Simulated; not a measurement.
`C[SiH2]OCO` + `N[SiH](S)[GaH2]` → `OCO[SiH2]S` + `C[SiH](N)[GaH2]`  (redistribution)

Program: an electronic-structure code. Geometries: PBE0-D4/def2-TZVP. ΔE: electronic, gas phase. CBS: MP2 limit from def2 TZ/QZ plus the TZ coupled-cluster correction, frozen cores. DFT in def2-TZVPP. B3LYP here is the variant with VWN-RPA as its local correlation; programs differ in this. For Ga outer-core shells are correlated without core-valence functions, which leaves a few kJ/mol of doubt a bond. Scalar relativity is left out up to krypton. One conformer a species, not always the lowest. Close contacts that the SMILES don't draw, and that count in the energies: Ga···S 2.70 Å in `N[SiH](S)[GaH2]`.

`C[SiH2]OCO`:

Cartesian coordinates in Å:
```
C -0.486 -2.062 0.876
Si -0.006 -0.271 0.787
O 0.046 0.133 -0.821
C -0.020 1.453 -1.270
O 1.004 2.250 -0.758
H -0.511 -2.398 1.916
H 0.235 -2.682 0.337
H -1.473 -2.226 0.438
H 1.318 -0.063 1.432
H -1.005 0.601 1.468
H 0.007 1.413 -2.365
H -0.951 1.930 -0.943
H 1.842 1.920 -1.097
```

`N[SiH](S)[GaH2]`:

Cartesian coordinates in Å:
```
N 1.689 0.071 -0.952
Si 0.561 0.540 0.234
S -0.307 -1.141 1.500
Ga -1.778 0.582 0.039
H 1.393 -0.285 -1.845
H 2.637 -0.185 -0.730
H 1.283 1.297 1.287
H -0.455 -1.975 0.457
H -2.595 1.456 1.043
H -2.429 -0.360 -1.032
```

`OCO[SiH2]S`:

```xyz
11

O     0.203   -1.600   -0.521
C     0.021   -1.129    0.781
O     0.559    0.149    0.966
Si    0.281    1.386   -0.091
S    -1.747    1.498   -0.736
H     1.140   -1.771   -0.660
H     0.497   -1.781    1.520
H    -1.060   -1.111    0.940
H     1.169    1.266   -1.272
H     0.556    2.628    0.661
H    -1.619    0.465   -1.588
```

`C[SiH](N)[GaH2]`:

Z-matrix (Å, degrees):
```
C
Si 1 1.874
H 1 1.093 2 110.6
H 1 1.094 2 110.6 3 119.2
H 1 1.092 2 111.4 3 -120.7
N 2 1.731 1 108.5 3 -178.8
Ga 2 2.414 1 114.1 3 61.2
H 2 1.505 1 105.9 3 -56.1
H 6 1.009 2 119.8 1 57.2
H 6 1.007 2 119.2 1 -161.6
H 7 1.580 2 121.4 1 143.9
H 7 1.577 2 122.4 1 -37.3
```

```tsv
level	ΔE (kJ/mol)	difference from CCSD(T)/CBS
PBE-D4	19.6	7.7
B3LYP-D4	9.4	-2.5
ωB97X-V	6.6	-5.3
ωB97M-V	10.5	-1.4
B2PLYP	10.2	-1.7
r2SCAN	19.3	7.4
PBE0	15.1	3.2
B3LYP	9.8	-2.1
MP2/def2-TZVPP	11.8	-0.1
SCS-MP2/def2-TZVPP	7.5	-4.4
CCSD/def2-TZVPP	6.2	-5.7
CCSD(T)/def2-TZVPP	10.3	-1.6
HF/def2-QZVPP	-8.1	-20.0
SCS-MP2/def2-QZVPP	7.9	-4.0
MP2/CBS(def2)	13.3	1.4
CCSD/CBS(def2)	7.8	-4.1
CCSD(T)/CBS	11.9	0
```

Largest T1 diagnostic among the species: 0.013.

From PBE to PBE0 (25 % exact exchange), in def2-TZVPP and without D4, ΔE moves by −4.8 kJ/mol. In def2-TZVPP, CCSD(T) changes the Hartree–Fock value by +18.0 kJ/mol (the triples alone add +4.1 kJ/mol) and MP2 changes it by +19.4 kJ/mol.

CCSD(T)/CBS has its own doubt, a few kJ/mol and more with outer-core shells, so smaller differences from it don't rank the levels.

Wall times of runs on species here (10 to 13 atoms): PBE-D4/def2-TZVPP single point (4 runs), 2.4 to 4.7 s each on 2 to 4 threads; B3LYP-D4/def2-TZVPP single point (4 runs), 4.2 to 10 s each on 2 to 4 threads; B97M-V/def2-TZVPP single point (2 runs), 11 to 14 s each on 2 to 4 threads; wB97M-V/def2-TZVPP single point (4 runs), 10 to 20 s each on 2 to 4 threads; PBE0-D4/def2-TZVP relaxation (4 runs), 27 s to 2.3 min each on 2 to 4 threads, plus one NVIDIA H100 GPU for one of the runs; CCSD(T)/def2-TZVPP single point (4 runs), 21 s to 3.9 min each on 2 to 4 threads, plus one NVIDIA H100 GPU for one of the runs. They ran on various AMD EPYC and Arm Neoverse processors. The hosts and some GPUs were shared, and the program was a development build.
